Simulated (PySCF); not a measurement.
## Lr⁶³⁺: ionisation energy

Lr⁶³⁺ [Kr] 4d4 [4d3/2^4, M_J = 0] → Lr⁶⁴⁺ [Kr] 4d3 [4d3/2^3, M_J = 3/2], as a difference of total energies. All numbers are calculated (PySCF 2.14, the two-component X2C-1e Hamiltonian, in an uncontracted even-tempered set (15 s from 12 bohr⁻², ratio 2.8; 14 p from 15 bohr⁻², ratio 2.8; 9 d from 15 bohr⁻², ratio 2.8; 3 f from 57 bohr⁻², ratio 3)). Correlated levels: [Ar] 3d10 frozen; the 88 highest virtual spinors dropped. "Screened" scales the spin-orbit matrix elements by Boettger's factors to mimic the two-electron term; Breit and QED terms are absent.

| method | ionisation energy (eV) |
| --- | --- |
| GHF (spin-free) | 4306.1 |
| GMP2 (spin-free) | 4306.0 |
| GHF (screened spin-orbit) | 4361.4 |
| GMP2 (screened spin-orbit) | 4361.9 |

Breit and QED terms and the two-electron picture change are absent.

The spin-free rows relax to the high-spin LS determinant and lack the spin-orbit shift.

The labels give the starting determinants; with spin-orbit coupling the two ends relaxed to ⟨J²⟩ = 0.00, ⟨L²⟩ = 2.78, ⟨S²⟩ = 2.78 and ⟨J²⟩ = 3.75, ⟨L²⟩ = 7.73, ⟨S²⟩ = 2.36.

For comparison: 4360 ± 19 eV (theoretical estimate listed by NIST; NIST Atomic Spectra Database, ionization energies).
